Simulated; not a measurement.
Results of a calculation; reference values are marked as such.
Ni4+, 24 electrons, occupied as [Ne] 3s1.5 3p6 3d6 4f0.5 (fractional occupations, a model configuration).

Level of theory: scalar-relativistic Kohn-Sham, PBE, spin-polarised, spherical densities, finite nucleus; open shells are filled with parallel spins first; Fermi nuclear charge, rms radius 3.7757 fm (a radial shooting solver on a logarithmic mesh with Libxc functionals).

Energy parts (hartree):
| part | energy |
|---|---|
| total | -1513.36797 |
| kinetic | 1534.56069 |
| electron-nucleus | -3570.47198 |
| Hartree | 583.74513 |
| exchange-correlation | -61.20180 |

Orbitals (lengths in bohr, moments of r in powers of bohr; r(90%) holds 90 % of the orbital's charge):
orbital	occ.	eigenvalue (hartree)	r(90%)
1s up	1	-304.5549	0.0966
1s down	1	-304.5431	0.0966
2s up	1	-38.87400	0.380
2s down	1	-38.76130	0.379
2p up	3	-33.82397	0.353
2p down	3	-33.73635	0.352
3s up	1	-6.76279	1.07
3s down	0.5	-6.52413	1.08
3p up	3	-5.27959	1.14
3p down	3	-5.04662	1.15
3d up	5	-2.89385	1.33
3d down	1	-2.66957	1.37
4f up	0.5	-0.66202	5.25

The highest occupied level is 4f up at -18.014 eV. The spin density at the nucleus is 64.03 e/bohr^3 (1s 0.39, 2s -3.09, 3s 66.73).

Time and hardware: the run behind this took 0.16 s of wall time on one thread (processor not recorded).
